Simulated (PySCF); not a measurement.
PySCF job for Ga(H)(Cl)2(SH2) (Cl2GaH3S), SMILES S.[GaH]([Cl])[Cl] (of its parts, which are bonded in the computed structure), neutral, multiplicity 1, B3LYP/def2-TZVP. Coordinates come from a r2SCAN-D4/def2-SVP optimisation. The structure was generated by enumeration; whether it is a known compound was not checked.

```python
import numpy as np
from pyscf import gto, scf, dft, lo
from pyscf.data import radii
from pyscf.prop.polarizability import rks as pol

mol = gto.M(
    atom='''
    Ga    0.59769063   -0.32711805   -0.00000000
    H     2.14318017   -0.29137064   -0.00000000
    Cl   -0.49969938   -0.83711361    1.80975322
    Cl   -0.49969939   -0.83711366   -1.80975319
    S    -0.10507782    2.18999805   -0.00000003
    H    -1.00028278    1.92696259    0.98197219
    H    -1.00028278    1.92696255   -0.98197223
    ''',
    basis='def2-TZVP',
    charge=0,
    spin=0,
    symmetry=True,
    max_memory=1600,
    verbose=4,
)
mf = dft.RKS(mol, xc='b3lyp').density_fit(auxbasis='def2-universal-jkfit')
mf.grids.level = 3
mf.conv_tol = 1e-10
mf.max_cycle = 100
mf.kernel()
mf.analyze()

# [left out here: the lines that compute and print the populations, bond orders and multipoles]
```

Program output:

```
PySCF version 2.14.0

[INPUT] verbose = 4
[INPUT] num. atoms = 7
[INPUT] num. electrons = 84
[INPUT] charge = 0
[INPUT] spin (= nelec alpha-beta = 2S) = 0
[INPUT] symmetry True subgroup None
[INPUT] Mole.unit = angstrom
[INPUT] Symbol           X                Y                Z      unit          X                Y                Z       unit  Magmom
[INPUT]  1 Ga     0.597690630000  -0.327118050000   0.000000000000 AA    1.129471597919  -0.618163524902   0.000000000000 Bohr   0.0
[INPUT]  2 H      2.143180170000  -0.291370640000   0.000000000000 AA    4.050023556899  -0.550610710339   0.000000000000 Bohr   0.0
[INPUT]  3 Cl    -0.499699380000  -0.837113610000   1.809753220000 AA   -0.944294972815  -1.581915458046   3.419937938850 Bohr   0.0
[INPUT]  4 Cl    -0.499699390000  -0.837113660000  -1.809753190000 AA   -0.944294991712  -1.581915552532  -3.419937882158 Bohr   0.0
[INPUT]  5 S     -0.105077820000   2.189998050000  -0.000000030000 AA   -0.198568301566   4.138496527832  -0.000000056692 Bohr   0.0
[INPUT]  6 H     -1.000282780000   1.926962590000   0.981972190000 AA   -1.890260501319   3.641431547383   1.855658501039 Bohr   0.0
[INPUT]  7 H     -1.000282780000   1.926962550000  -0.981972230000 AA   -1.890260501319   3.641431471794  -1.855658576628 Bohr   0.0

nuclear repulsion = 533.589325661117
point group symmetry = Cs
symmetry origin: [-1.57477177e-09  3.59947822e-09 -2.24967393e-10]
symmetry axis x: [ 1.00000000e+00 -3.19469979e-09 -1.64760407e-09]
symmetry axis y: [-3.19469977e-09 -1.00000000e+00  1.18086656e-08]
symmetry axis z: [1.64760411e-09 1.18086656e-08 1.00000000e+00]
num. orbitals of irrep A' = 105
num. orbitals of irrep A" = 72
number of shells = 67
number of NR pGTOs = 313
number of NR cGTOs = 177
basis = def2-TZVP
ecp = {}


[settings echo left out]
init E= -3245.07929302412
HOMO (A') = -0.308937548929247  LUMO (A') = -0.0536213517161812  gap/eV = 6.94751
cycle= 1 E= -3245.40751441163  delta_E= -0.328  |g|= 0.896  |ddm|= 2.03
HOMO (A") = -0.249682653650648  LUMO (A") = -0.0607893818882168  gap/eV = 5.14005
cycle= 2 E= -3245.2931756515  delta_E= 0.114  |g|= 1.33  |ddm|= 1.28
HOMO (A') = -0.297014815347068  LUMO (A") = -0.0429216424884054  gap/eV = 6.91423
cycle= 3 E= -3245.50759629482  delta_E= -0.214  |g|= 0.0659  |ddm|= 0.784
HOMO (A') = -0.305368032776411  LUMO (A") = -0.0445216224667426  gap/eV = 7.09799
cycle= 4 E= -3245.50846765851  delta_E= -0.000871  |g|= 0.0364  |ddm|= 0.0849
HOMO (A') = -0.304126996902018  LUMO (A") = -0.0422314564241333  gap/eV = 7.12654
cycle= 5 E= -3245.508855937  delta_E= -0.000388  |g|= 0.00292  |ddm|= 0.0322
HOMO (A') = -0.303766286559926  LUMO (A") = -0.0423908704567708  gap/eV = 7.11239
cycle= 6 E= -3245.50885775755  delta_E= -1.82e-06  |g|= 0.00163  |ddm|= 0.00395
HOMO (A') = -0.30390039911649  LUMO (A") = -0.0423559163792504  gap/eV = 7.11699
cycle= 7 E= -3245.50885821783  delta_E= -4.6e-07  |g|= 0.000174  |ddm|= 0.0014
HOMO (A') = -0.303900763593042  LUMO (A") = -0.0423640577532467  gap/eV = 7.11678
cycle= 8 E= -3245.50885822748  delta_E= -9.65e-09  |g|= 3.98e-05  |ddm|= 0.000232
HOMO (A') = -0.303902548084879  LUMO (A") = -0.0423644664117475  gap/eV = 7.11681
cycle= 9 E= -3245.50885822803  delta_E= -5.45e-10  |g|= 1e-05  |ddm|= 5.64e-05
HOMO (A') = -0.303901893267084  LUMO (A") = -0.0423645770408072  gap/eV = 7.11679
cycle= 10 E= -3245.50885822806  delta_E= -3e-11  |g|= 2.23e-06  |ddm|= 9.04e-06
HOMO (A') = -0.303901938253382  LUMO (A") = -0.0423643177568458  gap/eV = 7.11680
Extra cycle  E= -3245.50885822805  delta_E= 1.82e-12  |g|= 2.57e-06  |ddm|= 3.88e-06
converged SCF energy = -3245.50885822805
**** SCF Summaries ****
Total Energy =                       -3245.508858228054123
Nuclear Repulsion Energy =             533.589325661116959
One-electron Energy =                -5572.242831774956358
Two-electron Energy =                 1793.144647885785162
Two-electron Coulomb Energy =         1951.687030917859829
DFT Exchange-Correlation Energy =     -158.542383032074611
HOMO-LUMO gap [eV] =                     7.116801150083504
Wave-function symmetry = A'
occupancy for each irrep:     A'   A"
                              27   15
**** MO energy ****
MO #1 (A' #1), energy= -372.587047695382 occ= 2
MO #2 (A' #2), energy= -101.49765150114 occ= 2
MO #3 (A" #1), energy= -101.497650114288 occ= 2
MO #4 (A' #3), energy= -88.9323715358672 occ= 2
MO #5 (A' #4), energy= -45.9480138318828 occ= 2
MO #6 (A' #5), energy= -40.701544865273 occ= 2
MO #7 (A" #2), energy= -40.6992628540855 occ= 2
MO #8 (A' #6), energy= -40.6982901113216 occ= 2
MO #9 (A' #7), energy= -9.43095408326895 occ= 2
MO #10 (A" #3), energy= -9.43095130628457 occ= 2
MO #11 (A' #8), energy= -8.01036304503678 occ= 2
MO #12 (A" #4), energy= -7.18958322169052 occ= 2
MO #13 (A' #9), energy= -7.18957905507245 occ= 2
MO #14 (A' #10), energy= -7.18539836351188 occ= 2
MO #15 (A" #5), energy= -7.18539830697539 occ= 2
MO #16 (A" #6), energy= -7.18497271351502 occ= 2
[...]
MO #168 (A' #100), energy= 8.90482428967805 occ= 0
MO #169 (A' #101), energy= 10.7267668560308 occ= 0
MO #170 (A" #69), energy= 10.7291583475304 occ= 0
MO #171 (A' #102), energy= 10.7355339022132 occ= 0
MO #172 (A" #70), energy= 10.7432691999938 occ= 0
MO #173 (A' #103), energy= 10.9860692979135 occ= 0
MO #174 (A" #71), energy= 11.0460048441607 occ= 0
MO #175 (A' #104), energy= 18.843950555848 occ= 0
MO #176 (A" #72), energy= 24.8158684733222 occ= 0
MO #177 (A' #105), energy= 24.9204827058692 occ= 0
 ** Mulliken pop on meta-lowdin orthogonal AOs  **
 ** Mulliken pop  **
pop of  0 Ga 1s           1.99997
pop of  0 Ga 2s           1.99964
pop of  0 Ga 3s           1.99737
pop of  0 Ga 4s           0.98997
pop of  0 Ga 5s           0.00992
pop of  0 Ga 6s           0.00095
pop of  0 Ga 2px          1.99996
pop of  0 Ga 2py          1.99996
pop of  0 Ga 2pz          1.99996
pop of  0 Ga 3px          1.99987
pop of  0 Ga 3py          1.99983
pop of  0 Ga 3pz          1.99983
pop of  0 Ga 4px          0.67725
pop of  0 Ga 4py          0.36207
pop of  0 Ga 4pz          0.44077
pop of  0 Ga 5px          0.01338
pop of  0 Ga 5py          0.00610
pop of  0 Ga 5pz          0.01476
pop of  0 Ga 6px          0.00032
pop of  0 Ga 6py          0.00026
pop of  0 Ga 6pz          0.00034
pop of  0 Ga 3dxy         1.99897
pop of  0 Ga 3dyz         1.99895
pop of  0 Ga 3dz^2        1.99855
pop of  0 Ga 3dxz         1.99853
pop of  0 Ga 3dx2-y2      1.99794
pop of  0 Ga 4dxy         0.00161
pop of  0 Ga 4dyz         0.00237
pop of  0 Ga 4dz^2        0.00334
pop of  0 Ga 4dxz         0.00297
pop of  0 Ga 4dx2-y2      0.00249
pop of  0 Ga 5dxy         0.00181
pop of  0 Ga 5dyz         0.00190
pop of  0 Ga 5dz^2        0.00127
pop of  0 Ga 5dxz         0.00115
pop of  0 Ga 5dx2-y2      0.00092
pop of  0 Ga 6dxy         0.00043
pop of  0 Ga 6dyz         0.00070
pop of  0 Ga 6dz^2        0.00052
pop of  0 Ga 6dxz         0.00037
pop of  0 Ga 6dx2-y2      0.00049
pop of  0 Ga 4f-3         0.00026
pop of  0 Ga 4f-2         0.00043
pop of  0 Ga 4f-1         0.00085
pop of  0 Ga 4f+0         0.00089
pop of  0 Ga 4f+1         0.00162
pop of  0 Ga 4f+2         0.00036
pop of  0 Ga 4f+3         0.00067
pop of  1 H 1s            1.06359
pop of  1 H 2s            0.00295
pop of  1 H 3s            0.00059
pop of  1 H 2px           0.00230
pop of  1 H 2py           0.00007
pop of  1 H 2pz           0.00008
pop of  2 Cl 1s           1.99999
pop of  2 Cl 2s           1.99969
pop of  2 Cl 3s           1.85583
pop of  2 Cl 4s           0.00130
pop of  2 Cl 5s           0.00018
pop of  2 Cl 2px          1.99991
pop of  2 Cl 2py          1.99992
pop of  2 Cl 2pz          1.99991
pop of  2 Cl 3px          1.85555
pop of  2 Cl 3py          1.90264
pop of  2 Cl 3pz          1.71044
pop of  2 Cl 4px          0.00141
pop of  2 Cl 4py          0.00074
pop of  2 Cl 4pz          0.00091
pop of  2 Cl 5px          0.00012
pop of  2 Cl 5py          0.00010
pop of  2 Cl 5pz          0.00020
pop of  2 Cl 6px          0.00014
pop of  2 Cl 6py          0.00012
pop of  2 Cl 6pz          0.00007
pop of  2 Cl 3dxy         0.00093
pop of  2 Cl 3dyz         0.00228
pop of  2 Cl 3dz^2        0.00338
pop of  2 Cl 3dxz         0.00448
pop of  2 Cl 3dx2-y2      0.00095
pop of  2 Cl 4dxy         0.00007
pop of  2 Cl 4dyz         0.00013
pop of  2 Cl 4dz^2        0.00019
pop of  2 Cl 4dxz         0.00027
pop of  2 Cl 4dx2-y2      0.00007
pop of  2 Cl 4f-3         0.00001
pop of  2 Cl 4f-2         0.00013
pop of  2 Cl 4f-1         0.00011
pop of  2 Cl 4f+0         0.00012
pop of  2 Cl 4f+1         0.00031
pop of  2 Cl 4f+2         0.00012
pop of  2 Cl 4f+3         0.00001
pop of  3 Cl 1s           1.99999
pop of  3 Cl 2s           1.99969
pop of  3 Cl 3s           1.85583
pop of  3 Cl 4s           0.00130
pop of  3 Cl 5s           0.00018
pop of  3 Cl 2px          1.99991
pop of  3 Cl 2py          1.99992
pop of  3 Cl 2pz          1.99991
pop of  3 Cl 3px          1.85555
pop of  3 Cl 3py          1.90264
pop of  3 Cl 3pz          1.71044
pop of  3 Cl 4px          0.00141
pop of  3 Cl 4py          0.00074
pop of  3 Cl 4pz          0.00091
pop of  3 Cl 5px          0.00012
pop of  3 Cl 5py          0.00010
pop of  3 Cl 5pz          0.00020
pop of  3 Cl 6px          0.00014
pop of  3 Cl 6py          0.00012
pop of  3 Cl 6pz          0.00007
pop of  3 Cl 3dxy         0.00093
pop of  3 Cl 3dyz         0.00228
pop of  3 Cl 3dz^2        0.00338
pop of  3 Cl 3dxz         0.00448
pop of  3 Cl 3dx2-y2      0.00095
pop of  3 Cl 4dxy         0.00007
pop of  3 Cl 4dyz         0.00013
pop of  3 Cl 4dz^2        0.00019
pop of  3 Cl 4dxz         0.00027
pop of  3 Cl 4dx2-y2      0.00007
pop of  3 Cl 4f-3         0.00001
pop of  3 Cl 4f-2         0.00013
pop of  3 Cl 4f-1         0.00011
pop of  3 Cl 4f+0         0.00012
pop of  3 Cl 4f+1         0.00031
pop of  3 Cl 4f+2         0.00012
pop of  3 Cl 4f+3         0.00001
pop of  4 S 1s            1.99999
pop of  4 S 2s            1.99968
pop of  4 S 3s            1.67973
pop of  4 S 4s            0.00177
pop of  4 S 5s            0.00018
pop of  4 S 2px           1.99987
pop of  4 S 2py           1.99991
pop of  4 S 2pz           1.99984
pop of  4 S 3px           1.39046
pop of  4 S 3py           1.78373
pop of  4 S 3pz           1.08012
pop of  4 S 4px           0.00581
pop of  4 S 4py           0.00099
pop of  4 S 4pz           0.01299
pop of  4 S 5px           0.00015
pop of  4 S 5py           0.00024
pop of  4 S 5pz           0.00064
pop of  4 S 6px           0.00022
pop of  4 S 6py           0.00010
pop of  4 S 6pz           0.00022
pop of  4 S 3dxy          0.00399
pop of  4 S 3dyz          0.00290
pop of  4 S 3dz^2         0.00134
pop of  4 S 3dxz          0.01389
pop of  4 S 3dx2-y2       0.00733
pop of  4 S 4dxy          0.00008
pop of  4 S 4dyz          0.00010
pop of  4 S 4dz^2         0.00022
pop of  4 S 4dxz          0.00121
pop of  4 S 4dx2-y2       0.00028
pop of  4 S 4f-3          0.00010
pop of  4 S 4f-2          0.00003
pop of  4 S 4f-1          0.00008
pop of  4 S 4f+0          0.00002
pop of  4 S 4f+1          0.00085
pop of  4 S 4f+2          0.00012
pop of  4 S 4f+3          0.00017
pop of  5 H 1s            0.84497
pop of  5 H 2s            0.00899
pop of  5 H 3s            0.00190
pop of  5 H 2px           0.00222
pop of  5 H 2py           0.00085
pop of  5 H 2pz           0.00245
pop of  6 H 1s            0.84497
pop of  6 H 2s            0.00899
pop of  6 H 3s            0.00190
pop of  6 H 2px           0.00222
pop of  6 H 2py           0.00085
pop of  6 H 2pz           0.00245
 [note: PySCF takes these on meta-Lowdin orbitals]
 ** Mulliken atomic charges  **
charge of    0Ga =      0.46716
charge of    1H =     -0.06957
charge of    2Cl =     -0.34274
charge of    3Cl =     -0.34274
charge of    4S =      0.01065
charge of    5H =      0.13861
charge of    6H =      0.13861
Dipole moment(X, Y, Z, Debye):  0.09373,  3.73430, -0.00000
Mulliken charges [ 0.4963 -0.074  -0.3218 -0.3218 -0.1805  0.2009  0.2009] spin [0. 0. 0. 0. 0. 0. 0.]
lowdin charges [-0.5686 -0.0929  0.1072  0.1072  0.3008  0.0732  0.0732] spin [0. 0. 0. 0. 0. 0. 0.]
meta_lowdin charges [ 0.4672 -0.0696 -0.3427 -0.3427  0.0106  0.1386  0.1386] spin [0. 0. 0. 0. 0. 0. 0.]
IAO charges [ 0.5788 -0.1403 -0.3617 -0.3617  0.0138  0.1356  0.1356] spin [0. 0. 0. 0. 0. 0. 0.]
bond order Ga1-H2: Mayer 0.920, Wiberg (Lowdin) 0.947
bond order Ga1-Cl3: Mayer 1.018, Wiberg (Lowdin) 1.732
bond order Ga1-Cl4: Mayer 1.018, Wiberg (Lowdin) 1.732
bond order Ga1-S5: Mayer 0.389, Wiberg (Lowdin) 0.770
bond order S5-H6: Mayer 0.943, Wiberg (Lowdin) 1.022
bond order S5-H7: Mayer 0.943, Wiberg (Lowdin) 1.022
dipole / D [ 0.0937  3.7343 -0.    ] traceless quadrupole (Buckingham) / D A [[ 1.3383 -5.6433 -0.    ]
 [-5.6433  5.4575 -0.    ]
 [-0.     -0.     -6.7959]]
ESP charges [ 0.5122 -0.1245 -0.3108 -0.3108 -0.103   0.1685  0.1685]
Isotropic polarizability 72.6857760175
Polarizability anisotropy 11.0274965624
```

Self-consistency was reached.

Cost: about 60 core-seconds (a rough figure).
